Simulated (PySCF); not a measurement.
Finite-field polarisability of Br⁺ (bromine, charge +1)

[Ar] 3d10 4s2 4p4, high-spin 3P determinant. Computed with PySCF 2.14 in aug-cc-pVQZ-PP with ECP10MDF (7s6p5d3f2g, 89 functions), with scalar relativity through the core potential. Frozen: 3s2 3p6 3d10. Energy changes in a uniform field (μhartree):

| axis | F (au) | HF | MP2 | CCSD | CCSD(T) |
| --- | --- | --- | --- | --- | --- |
| x | 0.0041 | -101.237 | -101.534 | -101.335 | -101.503 |
| x | 0.0082 | -405.024 | -406.215 | -405.421 | -406.093 |
| y | 0.004 | -102.383 | -103.406 | -103.174 | -103.461 |
| y | 0.008 | -409.676 | -413.776 | -412.848 | -413.997 |

By symmetry the remaining axis equals x.

**Question.** Derive α along x at CCSD(T) from the two fields.

**Answer.** With ΔE = −αF²/2 − γF⁴/24, α = −(16 ΔE(F) − ΔE(2F))/(6F²) = 12.08 bohr³.

**Question.** And the mean polarisability at each level?

**Answer.** The components xx, yy, zz at CCSD(T) are 12.08, 12.93, 12.08, the third axis being equal by symmetry to one of the two computed. Means: HF 12.29, MP2 12.36, CCSD 12.34, CCSD(T) 12.36 bohr³.
